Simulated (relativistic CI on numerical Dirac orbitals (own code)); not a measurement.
**Sensitivity of the levels of Pa XXXVIII to α and to the nuclear radius**

Computed by Dirac-Coulomb-Breit CI, separate exchange-only KLI orbitals for each configuration, derivatives by finite differences, unscaled Slater integrals, QED left out (own radial code, finite nucleus).

Configuration list (outside the closed core [Ar] 3d10 4p6 4d10): 4s2 4f8, 4s 4f9, 4f10. Levels of other configurations are missing.

With x = (α/α₀)² − 1 an excitation energy changes as ω = ω₀ + qx; K = 2q/ω₀ is the relative enhancement. Terms are leading LS components, so labels can repeat. The field-shift factor is F = δν/δ⟨r²⟩ for the transition from the lowest level.

Lowest level 4s2 4f8 7F_6.

```csv
Level,ω₀ (cm⁻¹),q (cm⁻¹),K,F (GHz/fm²)
4s2 4f8 5D_4,15806.7,-9813,-1.24,-0.509
4s2 4f8 5D_2,48495.1,6102,0.252,1.44
4s2 4f8 7F_5,58869.6,83670,2.84,8.02
4s2 4f8 7F_3,72592.8,82750,2.28,8.2
4s2 4f8 7F_6,78247.5,48130,1.23,5.57
4s2 4f8 5D_0,78917.5,48350,1.23,5.48
4s2 4f8 7F_1,90228.6,94460,2.09,9.49
4s2 4f8 3H_4,103179.9,58580,1.14,6.92
4s2 4f8 5L_10,107306.8,57500,1.07,7.17
4s2 4f8 3I_7,113005.7,57650,1.02,7.16
4s2 4f8 3K_8,125368.9,61480,0.981,7.78
4s2 4f8 5H_5,126101.8,69610,1.1,8.35
4s2 4f8 5L_9,131267.2,66200,1.01,8.34
```

At this charge energies of transitions that change n are usually good to better than 1 %, and those within a shell (Δn = 0) to a few per cent. Terms inside the open d or f shell come out 10 to 20 % too wide with unscaled integrals.
